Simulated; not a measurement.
Species: the lawrencium ion Lr2+. Configuration: [Rn] 5f12 7s2 7p1 (not the ground configuration).

Method: scalar-relativistic Kohn-Sham, PBE, spin-polarised, spherical densities, point nucleus; open shells are filled with parallel spins first (spin-orbit coupling, left out, can overturn this in heavy ions); computed with a radial shooting solver on a logarithmic mesh with Libxc functionals.

Energy parts (hartree):
total: -37547.1231
kinetic: 47050.6022
electron-nucleus: -97608.0861
Hartree: 13591.5892
exchange-correlation: -581.2285

Orbitals (lengths in bohr, moments of r in powers of bohr):
| orbital | occ. | eigenvalue (hartree) | <r^4> |
|---|---|---|---|
| 1s up | 1 | -5673.585 | 1.031e-07 |
| 1s down | 1 | -5673.585 | 1.031e-07 |
| 2s up | 1 | -1111.146 | 0.00001330 |
| 2s down | 1 | -1111.145 | 0.00001330 |
| 2p up | 3 | -876.9318 | 0.00001404 |
| 2p down | 3 | -876.9310 | 0.00001404 |
| 3s up | 1 | -291.2021 | 0.0004692 |
| 3s down | 1 | -291.1889 | 0.0004691 |
| 3p up | 3 | -227.9031 | 0.0006260 |
| 3p down | 3 | -227.8887 | 0.0006260 |
| 3d up | 5 | -183.1349 | 0.0004932 |
| 3d down | 5 | -183.1233 | 0.0004932 |
| 4s up | 1 | -79.83628 | 0.008987 |
| 4s down | 1 | -79.82767 | 0.008987 |
| 4p up | 3 | -59.30516 | 0.01350 |
| 4p down | 3 | -59.29814 | 0.01350 |
| 4d up | 5 | -42.24127 | 0.01650 |
| 4d down | 5 | -42.23330 | 0.01649 |
| 4f up | 7 | -25.32746 | 0.01619 |
| 4f down | 7 | -25.31474 | 0.01618 |
| 5s up | 1 | -19.70547 | 0.1414 |
| 5s down | 1 | -19.66772 | 0.1411 |
| 5p up | 3 | -13.06796 | 0.2459 |
| 5p down | 3 | -13.02080 | 0.2455 |
| 5d up | 5 | -7.12181 | 0.4555 |
| 5d down | 5 | -7.06929 | 0.4555 |
| 5f up | 7 | -1.66433 | 1.954 |
| 5f down | 5 | -1.61387 | 2.004 |
| 6s up | 1 | -3.77273 | 2.998 |
| 6s down | 1 | -3.73055 | 3.032 |
| 6p up | 3 | -2.14021 | 7.542 |
| 6p down | 3 | -2.11088 | 7.631 |
| 7s up | 1 | -0.85288 | 97.22 |
| 7s down | 1 | -0.82522 | 95.95 |
| 7p up | 1 | -0.54661 | 270.9 |
| 7p down | 0 | -0.51428 | 277.7 |

The highest occupied level is 7p up at -14.874 eV. Spin moment in Bohr magnetons: 3. The density falls to 0.001 e/bohr^3 at r = 4.64 bohr.

The run behind this needed 0.53 s on one thread (processor not recorded).
